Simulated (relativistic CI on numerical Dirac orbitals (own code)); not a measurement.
## Electric-dipole transitions in Ds57+

Calculated at this level of theory: Dirac-Coulomb-Breit CI, KLI orbitals optimised for each configuration, a model potential for QED, unscaled Slater integrals (own radial code, finite nucleus).

Configuration list (outside the closed core [Ar] 3d10): 4s²4p⁶4d¹⁰4f⁷, 4s²4p⁶4d⁹4f⁸, 4s²4p⁶4d¹⁰4f⁶5s, 4s²4p⁵4d¹⁰4f⁸, 4s²4p⁶4d¹⁰4f⁵5s², 4s²4p⁶4d¹⁰4f⁶5p, 4s4p⁶4d¹⁰4f⁸, 4s²4p⁶4d¹⁰4f⁶6s, 4p⁶4d¹⁰4f⁹, 4p⁶4d¹⁰4f⁷5s². Levels of other configurations are missing.

```csv
λ vac (nm),Lower,Upper,A (s⁻¹),E lower (10³ cm⁻¹),E upper (10³ cm⁻¹)
2.4541,4s²4p⁶4d¹⁰4f⁷ ⁴D°7/2 [1],4s²4p⁶4d⁹4f⁸ ⁴F7/2 [399],4.99e+11,0.0,4074.8
2.4572,4s²4p⁶4d¹⁰4f⁷ ⁴D°7/2 [1],4s²4p⁶4d⁹4f⁸ ⁴F9/2 [397],3.26e+10,0.0,4069.7
2.4588,4s²4p⁶4d¹⁰4f⁷ ⁴D°7/2 [1],4s²4p⁶4d⁹4f⁸ ²F7/2 [396],1.71e+11,0.0,4067.0
2.4791,4s²4p⁶4d¹⁰4f⁷ ⁴D°7/2 [1],4s²4p⁶4d⁹4f⁸ ⁴D5/2 [379],7.62e+10,0.0,4033.8
2.4826,4s²4p⁶4d¹⁰4f⁷ ⁴D°7/2 [1],4s²4p⁶4d⁹4f⁸ ⁶F7/2 [376],2.08e+10,0.0,4028.1
2.4836,4s²4p⁶4d¹⁰4f⁷ ⁴D°7/2 [1],4s²4p⁶4d⁹4f⁸ ⁴F5/2 [372],9.80e+10,0.0,4026.4
2.4870,4s²4p⁶4d¹⁰4f⁷ ⁴D°7/2 [1],4s²4p⁶4d⁹4f⁸ ⁴F7/2 [369],4.09e+10,0.0,4021.0
2.5040,4s²4p⁶4d¹⁰4f⁷ ⁴D°7/2 [1],4s²4p⁶4d⁹4f⁸ ⁶D9/2 [359],1.39e+11,0.0,3993.6
2.5187,4s²4p⁶4d¹⁰4f⁷ ⁴D°7/2 [1],4s²4p⁶4d⁹4f⁸ ⁴G9/2 [353],5.67e+11,0.0,3970.2
2.5248,4s²4p⁶4d¹⁰4f⁷ ⁴D°7/2 [1],4s²4p⁶4d⁹4f⁸ ⁴F9/2 [350],3.62e+12,0.0,3960.6
2.6057,4s²4p⁶4d¹⁰4f⁷ ⁶P°7/2 [2],4s²4p⁶4d⁹4f⁸ ⁴F9/2 [397],3.06e+11,231.9,4069.7
2.6235,4s²4p⁶4d¹⁰4f⁷ ⁴D°7/2 [1],4s²4p⁶4d⁹4f⁸ ⁴F9/2 [338],2.72e+10,0.0,3811.7
2.6352,4s²4p⁶4d¹⁰4f⁷ ⁶P°7/2 [2],4s²4p⁶4d⁹4f⁸ ²G9/2 [374],4.78e+10,231.9,4026.7
2.6392,4s²4p⁶4d¹⁰4f⁷ ⁶P°7/2 [2],4s²4p⁶4d⁹4f⁸ ⁴F7/2 [369],1.73e+10,231.9,4021.0
2.6433,4s²4p⁶4d¹⁰4f⁷ ⁶P°7/2 [2],4s²4p⁶4d⁹4f⁸ ⁴G9/2 [366],2.09e+10,231.9,4015.1
2.6469,4s²4p⁶4d¹⁰4f⁷ ⁴H°9/2 [3],4s²4p⁶4d⁹4f⁸ ⁴G11/2 [398],1.30e+10,293.0,4071.0
2.6479,4s²4p⁶4d¹⁰4f⁷ ⁴H°9/2 [3],4s²4p⁶4d⁹4f⁸ ⁴F9/2 [397],5.52e+10,293.0,4069.7
2.6536,4s²4p⁶4d¹⁰4f⁷ ⁴K°17/2 [5],4s²4p⁶4d⁹4f⁸ ⁴K17/2 [400],1.96e+10,306.9,4075.3
2.6584,4s²4p⁶4d¹⁰4f⁷ ⁶P°7/2 [2],4s²4p⁶4d⁹4f⁸ ⁶D9/2 [359],6.92e+10,231.9,3993.6
2.6608,4s²4p⁶4d¹⁰4f⁷ ⁴H°9/2 [3],4s²4p⁶4d⁹4f⁸ ⁶G11/2 [386],5.29e+10,293.0,4051.3
2.6712,4s²4p⁶4d¹⁰4f⁷ ⁴H°9/2 [3],4s²4p⁶4d⁹4f⁸ ⁶G11/2 [381],7.04e+10,293.0,4036.6
2.6750,4s²4p⁶4d¹⁰4f⁷ ⁶P°7/2 [2],4s²4p⁶4d⁹4f⁸ ⁴G9/2 [353],3.70e+10,231.9,3970.2
2.6754,4s²4p⁶4d¹⁰4f⁷ ²H°11/2 [6],4s²4p⁶4d⁹4f⁸ ⁴G11/2 [398],2.61e+10,333.3,4071.0
2.6760,4s²4p⁶4d¹⁰4f⁷ ⁴H°9/2 [3],4s²4p⁶4d⁹4f⁸ ⁴G11/2 [377],4.70e+10,293.0,4030.0
2.6765,4s²4p⁶4d¹⁰4f⁷ ⁴K°17/2 [5],4s²4p⁶4d⁹4f⁸ ⁴L19/2 [383],3.40e+10,306.9,4043.1
2.6768,4s²4p⁶4d¹⁰4f⁷ ⁴D°7/2 [1],4s²4p⁶4d⁹4f⁸ ⁴F9/2 [334],1.64e+11,0.0,3735.8
2.6783,4s²4p⁶4d¹⁰4f⁷ ²F°7/2 [7],4s²4p⁶4d⁹4f⁸ ⁴F9/2 [397],1.01e+11,335.9,4069.7
2.6787,4s²4p⁶4d¹⁰4f⁷ ⁴F°5/2 [4],4s²4p⁶4d⁹4f⁸ ⁶F7/2 [376],2.94e+10,294.9,4028.1
2.6794,4s²4p⁶4d¹⁰4f⁷ ²H°11/2 [6],4s²4p⁶4d⁹4f⁸ ²I13/2 [395],1.45e+10,333.3,4065.5
2.6819,4s²4p⁶4d¹⁰4f⁷ ⁶P°7/2 [2],4s²4p⁶4d⁹4f⁸ ⁴F9/2 [350],3.48e+10,231.9,3960.6
2.6825,4s²4p⁶4d¹⁰4f⁷ ²F°7/2 [7],4s²4p⁶4d⁹4f⁸ ²G9/2 [393],2.35e+10,335.9,4063.8
2.6838,4s²4p⁶4d¹⁰4f⁷ ⁴F°5/2 [4],4s²4p⁶4d⁹4f⁸ ⁴F7/2 [369],5.78e+10,294.9,4021.0
2.6934,4s²4p⁶4d¹⁰4f⁷ ⁴K°17/2 [5],4s²4p⁶4d⁹4f⁸ ⁴L19/2 [368],3.54e+10,306.9,4019.7
2.6966,4s²4p⁶4d¹⁰4f⁷ ²H°11/2 [6],4s²4p⁶4d⁹4f⁸ ⁴H13/2 [382],1.32e+10,333.3,4041.7
2.6977,4s²4p⁶4d¹⁰4f⁷ ⁴I°15/2 [11],4s²4p⁶4d⁹4f⁸ ⁴K17/2 [400],1.22e+11,368.5,4075.3
2.6988,4s²4p⁶4d¹⁰4f⁷ ⁴H°9/2 [3],4s²4p⁶4d⁹4f⁸ ⁶F11/2 [362],4.49e+10,293.0,3998.3
2.6990,4s²4p⁶4d¹⁰4f⁷ ²I°13/2 [8],4s²4p⁶4d⁹4f⁸ ⁴I15/2 [384],4.57e+10,339.6,4044.6
2.7068,4s²4p⁶4d¹⁰4f⁷ ²G°9/2 [10],4s²4p⁶4d⁹4f⁸ ⁶G11/2 [386],1.90e+10,356.8,4051.3
2.7125,4s²4p⁶4d¹⁰4f⁷ ⁴H°9/2 [3],4s²4p⁶4d⁹4f⁸ ⁶F11/2 [356],2.90e+10,293.0,3979.6
2.7202,4s²4p⁶4d¹⁰4f⁷ ⁴I°15/2 [11],4s²4p⁶4d⁹4f⁸ ⁴I15/2 [384],2.16e+10,368.5,4044.6
2.7234,4s²4p⁶4d¹⁰4f⁷ ⁴H°11/2 [12],4s²4p⁶4d⁹4f⁸ ²I13/2 [395],6.59e+10,393.6,4065.5
2.7328,4s²4p⁶4d¹⁰4f⁷ ⁴H°9/2 [3],4s²4p⁶4d⁹4f⁸ ⁶G11/2 [348],1.10e+10,293.0,3952.2
2.7410,4s²4p⁶4d¹⁰4f⁷ ⁴I°15/2 [11],4s²4p⁶4d⁹4f⁸ ⁴K17/2 [367],1.38e+10,368.5,4016.8
2.7461,4s²4p⁶4d¹⁰4f⁷ ⁴K°17/2 [5],4s²4p⁶4d⁹4f⁸ ⁴L19/2 [347],1.21e+10,306.9,3948.5
2.7631,4s²4p⁶4d¹⁰4f⁷ ⁴H°13/2 [14],4s²4p⁶4d⁹4f⁸ ⁴I15/2 [378],1.90e+10,411.8,4030.9
```

Terms are leading LS components. Brackets give the number of a level in order of energy, since labels repeat. The list gives strong lines, with weight on those to low levels, without lines whose two gauges differ by over a factor of 2.5, among the lowest 400 of 8893 levels, so that lines to higher ones, which can be the strongest, are missing. Levels whose partners in the same complex of configurations lie outside the list can be far off, and so can their lines. Rates are taken at the computed energies, electric ones in the length gauge.

At this charge energies of transitions that change n are usually good to better than 1 %, and those within a shell (Δn = 0) to a few per cent.

LS names give the leading component of a level, which can be under half, so a name can repeat, a term be missing and a line seem to break the LS rules.

Cost: the calculation behind this needed 9.8 s (wall time) on one thread (processor not recorded).
